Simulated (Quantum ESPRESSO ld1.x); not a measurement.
Species: the francium ion Fr66+. Configuration: [Ar] 3d3 (the NIST ground configuration). Method: Dirac Kohn-Sham, relativistic LDA (MacDonald-Vosko exchange, VWN5 correlation), spin-unpolarised, spherical densities, point nucleus; open shells fill j = l - 1/2 first; computed with ld1.x of Quantum ESPRESSO 7.5.

Unscreened Slater integrals over Kohn-Sham orbitals (cm^-1). Large and small components are both included. Empty in this configuration: 3d5/2.

F0(3d3/2,3d3/2): 1473600
F2(3d3/2,3d3/2): 755560
F0(3d3/2,3p3/2): 1333100
F2(3d3/2,3p3/2): 622050
G1(3d3/2,3p3/2): 624020
G3(3d3/2,3p3/2): 423410
F0(3d3/2,3p1/2): 1410700
G1(3d3/2,3p1/2): 755370
F0(3d3/2,3s1/2): 1357400
G2(3d3/2,3s1/2): 528260
F0(3d3/2,3d5/2): 1449500
F2(3d3/2,3d5/2): 747160
G2(3d3/2,3d5/2): 725930
G4(3d3/2,3d5/2): 470020
F0(3p3/2,3p3/2): 1252800
F2(3p3/2,3p3/2): 620050
F0(3p3/2,3p1/2): 1311800
G2(3p3/2,3p1/2): 615650
F0(3p3/2,3s1/2): 1270100
G1(3p3/2,3s1/2): 817670
F0(3p3/2,3d5/2): 1315600
F2(3p3/2,3d5/2): 625570
G1(3p3/2,3d5/2): 642100
G3(3p3/2,3d5/2): 436010
F0(3p1/2,3p1/2): 1384700
F0(3p1/2,3s1/2): 1332400
G1(3p1/2,3s1/2): 816640
F0(3p1/2,3d5/2): 1389700
G3(3p1/2,3d5/2): 493380
F0(3s1/2,3s1/2): 1291300
F0(3s1/2,3d5/2): 1339300
G2(3s1/2,3d5/2): 538850
F0(3d5/2,3d5/2): 1426900
F2(3d5/2,3d5/2): 740690
F4(3d5/2,3d5/2): 479910

The run behind this took 0.81 s of wall time on one thread (processor not recorded).
